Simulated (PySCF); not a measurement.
One of the candidates below gave these computed data.

All candidates are C6H7F.

- Polarisability: 73.2 au [CAM-B3LYP/def2-SVPD]
- Rotational structure: rotational constants A, B, C: 4.362, 1.425, 1.134 GHz [GFN2-xTB]
- Triplet: lowest triplet excitation (Tamm–Dancoff): 4.42 eV [TDA CAM-B3LYP/def2-SVPD]
- UV, strongest line: among the 8 lowest singlet transitions: S6 at 7.42 eV (167 nm, f = 0.258) [TDDFT CAM-B3LYP/def2-SVPD]
- Dipole: 2.43 D [CAM-B3LYP/def2-SVPD]
- NMR, other nuclei: isotropic shieldings of nuclei other than C and H, by class: 367 (1 F) ppm [GIAO PBE0/pcSseg-1]
- 13C NMR: chemical shifts (computed TMS as zero) by class: 146.9 (1 C), 122.4 (1 C), 95.3 (1 C), 87.0 (1 C), 82.5 (1 C), 4.9 (1 C) ppm [GIAO PBE0/pcSseg-1]
- Couplings: largest of the computed one-bond spin–spin couplings (means over like bonds): 19F–13C -220.4, 13C–13C +200.1, 13C–1H +169.9, 13C–1H +166.7, 13C–1H +161.7, 13C–1H +161.3, 13C–1H +137.4 (×3), 13C–13C +86.6 Hz [B3LYP/pcJ-1, spin–dipole term left out for some pairs]

Electronic properties: PySCF, gas phase, density fitting. Levels stand in brackets. One conformer (not necessarily the lowest) at the GFN2-xTB geometry, without solvent, vibrations or thermal averaging. NMR values are class means; diastereotopic atoms form classes of their own.

Question: Which candidate is it?
A. `C=C[C@H](F)C#CC`
B. `C#C/C(F)=C\CC`
C. `C=CC(=C)C(=C)F`
D. `C=C[C@]1(F)CC1=C`

Answer: A. It is `C=C[C@H](F)C#CC`. Numbering: `[CH2:1]=[CH:2][C@H:3]([F:4])[C:5]#[C:6][CH3:7]`. Its formula, C6H7F, gives 3 degrees of unsaturation: 0 rings and 3 π bonds in the structure found. 6 carbons fall into 6 classes; from least to most shielded: alkene CH carbon [C2] (146.9 ppm), terminal =CH2 carbon [C1] (122.4 ppm), alkyne carbon [C6] (95.3 ppm), sp3 C–F carbon [C3] (87.0 ppm), alkyne carbon [C5] (82.5 ppm), propargylic carbon [C7] (4.9 ppm). The other shieldings belong to: 367 ppm, alkyl fluorine [F4]. The couplings run between: -220.4 Hz, alkyl fluorine [F4] and sp3 C–F carbon [C3]; +200.1 Hz, alkyne carbon [C5] and alkyne carbon [C6]; +169.9 Hz, alkene CH carbon [C2] and its hydrogen; +166.7 Hz, terminal =CH2 carbon [C1] and its hydrogen; +161.7 Hz, terminal =CH2 carbon [C1] and its hydrogen; +161.3 Hz, sp3 C–F carbon [C3] and its hydrogen; +137.4 Hz, propargylic carbon [C7] and its hydrogen (with 2 like pairs); +86.6 Hz, sp3 C–F carbon [C3] and alkyne carbon [C5]. The optimised geometry has point group C1 and is an asymmetric top.

The others, at the same levels:
- `C=C[C@]1(F)CC1=C` fails: its computed 13C shifts are 145.0 (1 C), 143.7 (1 C), 119.4 (1 C), 115.9 (1 C), 80.3 (1 C), 21.6 (1 C) ppm, rotational constant A is 4.601 GHz (against 4.362 GHz) and smallest rotational constant is 1.801 GHz (against 1.134 GHz).
- `C#C/C(F)=C\CC` fails: its computed 13C shifts are 150.7 (1 C), 131.6 (1 C), 94.7 (1 C), 78.5 (1 C), 26.1 (1 C), 16.7 (1 C) ppm, rotational constant A is 3.807 GHz (against 4.362 GHz) and smallest rotational constant is 1.288 GHz (against 1.134 GHz).
- `C=CC(=C)C(=C)F` fails: its computed 13C shifts are 172.9 (1 C), 147.2 (1 C), 144.4 (1 C), 127.2 (1 C), 124.3 (1 C), 101.3 (1 C) ppm, rotational constant A is 3.794 GHz (against 4.362 GHz) and smallest rotational constant is 1.593 GHz (against 1.134 GHz).

Each candidate is one conformer, not necessarily the lowest. The conformers computed, where there is a choice (atom-mapped SMILES and torsion angles):
- `[CH2:1]=[CH:2][C@H:3]([F:4])[C:5]#[C:6][CH3:7]`: C1–C2–C3–F4 -136°
- `[CH2:1]=[CH:2][C@:3]1([F:4])[CH2:5][C:6]1=[CH2:7]`: C1–C2–C3–F4 -1°
- `[CH:1]#[C:2]/[C:3]([F:4])=[CH:5]\[CH2:6][CH3:7]`: C3–C5–C6–C7 116°
- `[CH2:1]=[CH:2][C:3](=[CH2:4])[C:5](=[CH2:6])[F:7]`: C1–C2–C3–C4 153°, C2–C3–C5–C6 -31°

One-bond C–F couplings are unscaled; at this level they come out some 30 % too large in size.

Run times: 9 timed runs behind this (inputs of 14 atoms) needed 16 to 60 s of wall time each (median 34 s), on one thread of various Arm Neoverse and Intel Xeon processors (where recorded). For example: PBE0/pcSseg-1 NMR shielding (4 runs), 16 to 39 s each; TDDFT CAM-B3LYP/def2-SVPD, 43 s; TDDFT PBE0/def2-SVPD (2 runs), 28 to 60 s each; B3LYP/pcJ-1 indirect spin-spin coupling, 57 s. This isn't a like-for-like benchmark. Some hosts were shared with other jobs.
